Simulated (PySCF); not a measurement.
C5H10FNSi2.
SMILES with atom numbers: `[CH:1]#[C:2][C:3]1([Si@@H:4]([F:5])[NH:6][SiH3:7])[CH2:8][CH2:9]1`

Probes without a nucleus sit at each ring's centroid and 1 Å off its mean plane on both sides; NICS is minus the shielding there, NICSzz its component along the normal. Level: GIAO PBE0/pcSseg-1 (PySCF, non-relativistic, gas phase) on the GFN2-xTB geometry, one conformer.

Ring bond lengths (Å), with Mayer bond orders in brackets: C3–C8 1.513 (0.94), C8–C9 1.489 (0.97), C9–C3 1.515 (0.92).

**Question.** Give the NICS values of each ring in ppm.

**Answer.** 
| ring | type | NICS(0) | NICS(1), two faces | NICS(1)zz, two faces | rms pucker (Å) | centre to ring atoms, mean (Å) |
| --- | --- | --- | --- | --- | --- | --- |
| C3–C8–C9 | 3-membered carbocycle; formal bonds all single | -45.0 | -9.4 / -7.7 | -25.3 / -21.9 | 0.00 | 0.87 |

**Question.** What can be read from them?

**Answer.** 
- C3–C8–C9: mean NICS(1)zz -23.6 ppm, shielded. C3, C8, C9 have four or more neighbours, so the value isn't read as a sign of a π ring current. The two faces differ by 3.4 ppm, so no symmetry operation interchanges them. NICS(0) lies 36 ppm below the mean NICS(1).

**Question.** At the second NICS(1) probe listed for ring C3–C8–C9, 1 Å off the ring, what do the in-plane components average?

**Answer.** The isotropic value is a third of the trace: (3 × -7.7 − (-21.9))/2 = -0.6 ppm.

**Question.** How shielded are the nuclei of the rings and their hydrogens (means over atoms taken as equivalent)?

**Answer.** 
| atoms | environment | σ isotropic (ppm) |
| --- | --- | --- |
| C3 | sp3 carbon bound to silicon | 186.0 |
| C8 | three-membered-ring carbon | 170.4 |
| C9 | three-membered-ring carbon | 172.0 |
| H on C8 | methylene hydrogen | 30.57 |
| H on C8 | methylene hydrogen | 30.73 |
| H on C9 | methylene hydrogen | 30.68 |
| H on C9 | methylene hydrogen | 30.68 |

The values belong to the conformer `[CH:1]#[C:2][C:3]1([Si@@H:4]([F:5])[NH:6][SiH3:7])[CH2:8][CH2:9]1`: C2–C3–Si4–F5 164°, C3–Si4–N6–Si7 50°.

Cost: the PBE0/pcSseg-1 NMR shielding run behind this (19 atoms in its input) needed 76 s (wall time) on one thread of Arm Neoverse N1, with a peak memory of 1 GiB. The host was shared with other jobs.
